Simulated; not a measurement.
Trial structure: Ga(Me)2(NH2) (intended: SMILES [CH3][Ga]([CH3])[NH2]), positions of Ga1 and C2 exchanged.

```xyz
12

Ga    -1.4036    -1.3956    -0.0752
C      0.0965    -0.0305     0.0778
H     -1.0297    -2.3384    -0.4820
H     -2.2028    -1.0363    -0.7270
H     -1.8288    -1.6039     0.9091
C      0.2433     1.7632    -0.8691
H      0.8890     1.6843    -1.7469
H      0.6722     2.5164    -0.2041
H     -0.7362     2.1127    -1.2050
N      1.4478    -0.4472     1.2355
H      2.2789     0.1123     1.3832
H      1.5735    -1.3373     1.7037
```
Charge 0, spin multiplicity 1.

Task: What does the optimisation end at, by PBE/def2-TZVP, restricted as run?

Result: After 27 energy evaluations the energy has fallen by 364.8 kcal/mol and it rearranges. Against the start: Newly counted as bonds: C2–C6 (2.03 → 1.48 Å), C2–N10 (1.83 → 1.30 Å). The end point (Cs): minimum.

Final geometry:
```xyz
12

Ga    -1.2543    -1.3365    -0.1784
C      0.1976     0.1407     0.1101
H     -0.8198    -2.0616    -1.5277
H     -2.6304    -0.5374    -0.2299
H     -0.9523    -2.1416     1.1881
C      0.5245     1.2849    -0.7761
H      0.7850     0.8958    -1.7729
H      1.3372     1.9377    -0.4116
H     -0.3869     1.8838    -0.9296
N      0.8895     0.0242     1.2092
H      1.6360     0.6716     1.4878
H      0.6740    -0.7619     1.8311
```

Another start of this set ends 52.7 kcal/mol lower at this level (the intended structure, SMILES [CH3][Ga]([CH3])[NH2]; C2v). Bonds are judged by distance (1.2 times the sum of covalent radii, 1.32 for bridging hydrogen, 1.5 where pieces are held stiffly; atoms across a flat four-ring of two O, N, S or halogen bridges, and doubly bridged s-block atoms, are not joined).
